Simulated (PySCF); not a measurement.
C3H5ClOSi. Atoms are numbered in the order given.

```xyz
11

C     -2.7898     1.2636     0.5533
C     -2.0046     0.7441    -0.2094
C     -1.0247     0.0929    -1.0640
Si     0.3235    -0.7651    -0.0535
O      1.3431    -1.6322    -1.0320
Cl     1.3802     0.7154     0.9546
H     -3.4905     1.7309     1.2186
H     -0.5477     0.8205    -1.7447
H     -1.5015    -0.6754    -1.6995
H     -0.2487    -1.7211     0.9145
H      1.9651    -1.1512    -1.5907
```
Charge 0, spin multiplicity 1.

Geometry optimised at B3LYP-D3(BJ)/def2-SVP. The structure was generated by enumeration; whether it is a known compound was not checked. Other conformers were not sampled.

These are PBE/def2-TZVP (PySCF) values and carry that method's errors.

ESP charges are fitted to the potential on shells at 1.4 to 2.0 van der Waals radii. Atomic charges (e):

```
atom  ESP fit    IAO  Mulliken  meta-Löwdin
----  -------  -----  --------  -----------
C1      -0.53  -0.26     -0.19        -0.23
C2       0.15  -0.03      0.01        -0.03
C3      -0.38  -0.59     -0.36        -0.47
Si4      0.40   1.14      0.50         1.00
O5      -0.57  -0.77     -0.48        -0.72
Cl6     -0.16  -0.32     -0.23        -0.30
H7       0.32   0.20      0.16         0.17
H8       0.16   0.18      0.14         0.15
H9       0.19   0.19      0.15         0.16
H10      0.00  -0.12     -0.01        -0.09
H11      0.41   0.37      0.32         0.35
```

Task: Give the Mayer and Wiberg (Löwdin basis) orders of the bonds. (The exact figures need the calculation; the answer reports its results.)

Result: 
```csv
bond,Mayer,Wiberg
C1–C2,2.74,2.94
C2–C3,1.08,1.37
C3–Si4,0.95,1.07
Si4–O5,1.25,1.71
Si4–Cl6,1.17,1.79
C1–H7,1.01,0.92
C3–H8,0.92,0.81
C3–H9,0.92,0.81
Si4–H10,0.93,0.90
O5–H11,0.88,1.02
```
